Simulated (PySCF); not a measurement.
**Assignment exercise: C$_{6}$H$_{5}$FSi$_{2}$**

Geometry:
```tsv
atom	x (Å)	y (Å)	z (Å)
C1	-3.507	-0.168	1.163
C2	-2.428	-0.057	0.639
C3	-1.189	0.025	0.002
C4	-0.265	0.998	0.182
Si5	1.167	0.491	-0.953
F6	1.455	1.570	-2.139
C7	2.807	0.319	-0.118
C8	3.869	0.162	0.424
Si9	-0.426	-1.171	-1.298
H10	-4.443	-0.247	1.631
H11	-0.399	1.831	0.857
H12	4.801	0.044	0.897
H13	-0.221	-2.531	-0.786
H14	-1.221	-1.267	-2.528
```

Level of theory: shielding tensors at PBE0/pcSseg-1 (GIAO), coordinates at the GFN2-xTB level, in PySCF 2.14.0 with density-fitted response routines (one computed conformer, relativity neglected, no solvent model).

Chemical shifts δ = σref − σ; ¹³C (σref 186.93), ¹H (σref 31.72) against TMS, all at this level.

(1) Assign these signals to the numbered atoms. ¹³C{¹H} NMR (computed): δ 183.8, 162.5, 106.0, 105.8, 87.2, 85.9.

(2) Assign these signals to the numbered atoms. ¹H NMR (400 MHz, computed): δ 7.81 (m, 1H), 5.09 (m, 1H), 5.03 (m, 1H), 4.01 (s, 1H), 2.29 (s, 1H).

Answers

(1) 
| δ (ppm) | atoms | environment | reason |
| --- | --- | --- | --- |
| 183.8 | C4 | alkene CH | – |
| 162.5 | C3 | fully substituted alkene carbon | as expected for a trigonal carbon in a double bond |
| 106.0 | C8 | terminal alkyne carbon | – |
| 105.8 | C1 | terminal alkyne carbon | – |
| 87.2 | C7 | alkyne carbon | the triple bond shields along its axis, which puts it between sp3 and sp2 carbons |
| 85.9 | C2 | alkyne carbon | – |

C8 and C1; C7 and C2 lie closer than the usual error of such a calculation, so a measured spectrum could show them in the other order.

(2) 
7.81 → H11, hydrogen on an alkene CH: attached to an sp2 carbon and in the plane of the double bond
5.09 → H14, hydrogen on a silicon bonded to C, Si, in a 4-membered ring
5.03 → H13, hydrogen on a silicon bonded to C, Si, in a 4-membered ring
4.01 → H10, hydrogen on a terminal alkyne carbon
2.29 → H12, hydrogen on a terminal alkyne carbon: it lies on the axis of the triple bond, in its shielding cone

H14 and H13 lie closer than the usual error of such a calculation, so a measured spectrum could show them in the other order.

Splittings by ¹⁹F in the carbon and heteronuclear signals aren't shown, as no couplings were computed. Shifts are as computed. Against solution values, carbons near 30 ppm lie about +3 ppm off and those near 130 ppm about +5 ppm. Of 1309 compounds with measured shifts, 239 miss one by over three times the rms of a fit or turn the order of signals round; such compounds aren't used in these exercises. Multiplicities follow the n + 1 count of equivalent neighbours, as no J values were calculated; m marks all less simple cases, F and P coupling included.

Time and hardware: the PBE0/pcSseg-1 NMR shielding run behind this (14 atoms in its input) took 56 s of wall time on one thread of Arm Neoverse N1, with a peak memory of 0.84 GiB. The host was shared with other jobs, which can slow a run.
